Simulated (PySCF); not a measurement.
**Predicted spectroscopic data**

Theoretical values (PySCF 2.14): geometry: GFN2-xTB, GIAO PBE0/pcSseg-1 shieldings. One conformer, gas phase, non-relativistic, averaged over atoms made equivalent by symmetry, fast rotation or ring inversion.

Shifts are taken against calculated references (same method and geometry level): ¹H, ¹³C against TMS. Splittings of carbon signals by F and P are missing where no couplings were computed. Where no couplings were computed, multiplicities follow the n + 1 count of equivalent neighbours, and m marks all less simple cases (inequivalent or close neighbours, rings, F or P nearby). Shifts are as computed. Against solution values, carbons near 30 ppm lie about +3 ppm off and those near 130 ppm about +5 ppm. Of 1211 compounds with measured shifts, 218 miss one by over three times the rms of a fit or turn the order of signals round; such compounds aren't used in these exercises.

**1.** `Cn1nncc1C(F)(F)F`, C4H4F3N3. ¹H NMR (400 MHz, computed): δ 8.10 (m, 1H), 4.37 (s, 3H). ¹³C{¹H} NMR (computed): δ 139.7 (CH), 135.4 (C), 131.1 (C), 35.7 (CH3).

**2.** `C=C(C#N)C[SiH2]Cl`, C4H6ClNSi. ¹H NMR (400 MHz, computed): δ 6.25 (br s, 1H), 6.04 (br s, 1H), 5.15 (t, 2H), 2.02 (t, 2H). ¹³C{¹H} NMR (computed): δ 139.8 (CH2), 123.6 (C), 123.6 (C), 30.0 (CH2).

Timing: of two timed runs behind this (PBE0/pcSseg-1 NMR shielding; inputs of 13 to 14 atoms), the shorter needed 21 s of wall time and the longer 35 s, on one thread of Arm Neoverse V1 or Arm Neoverse V2. The hosts were shared with other jobs.
